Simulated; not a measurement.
All-electron atom: the neon ion Ne2+ in [He] 2s2 2p4.

All-electron calculation, Dirac Kohn-Sham, PBEsol, spin-unpolarised, spherical densities, point nucleus; open shells fill j = l - 1/2 first. Program: a radial shooting solver on a logarithmic mesh with Libxc functionals.

Energy parts (hartree):
| part | energy |
|---|---|
| total | -126.26590 |
| kinetic | 126.29260 |
| electron-nucleus | -292.92248 |
| Hartree | 51.14252 |
| exchange-correlation | -10.77853 |

Orbitals (lengths in bohr, moments of r in powers of bohr; r(max) is where P^2 peaks):
1s1/2: occ. 2; eigenvalue (hartree) -32.29643; <r^4> 0.002966; r(max) 0.1028; <1/r> 9.614; small-component weight 1.23e-03
2s1/2: occ. 2; eigenvalue (hartree) -2.86108; <r^4> 1.268; r(max) 0.6608; <1/r> 1.757; small-component weight 1.61e-04
2p1/2: occ. 2; eigenvalue (hartree) -2.01289; <r^4> 1.547; r(max) 0.5813; <1/r> 1.640; small-component weight 1.45e-04
2p3/2: occ. 2; eigenvalue (hartree) -2.00792; <r^4> 1.558; r(max) 0.5825; <1/r> 1.635; small-component weight 1.45e-04

The highest occupied level is 2p3/2 at -54.638 eV. The density falls to 0.001 e/bohr^3 at r = 2.38 bohr. For comparison, the ionisation energy in NIST's Atomic Spectra Database is 63.423 eV (measured). In exact Kohn-Sham theory the highest level is minus the ionisation energy, but local and semilocal functionals leave it too shallow, through self-interaction and a potential that decays too fast; potentials with the right tail come closer.

Beside tabulated values, note that spin-unpolarised runs miss the spin-polarisation part of the exchange energy of open shells.

Cost: the calculation behind this took 0.05 s of wall time on one thread (processor not recorded).
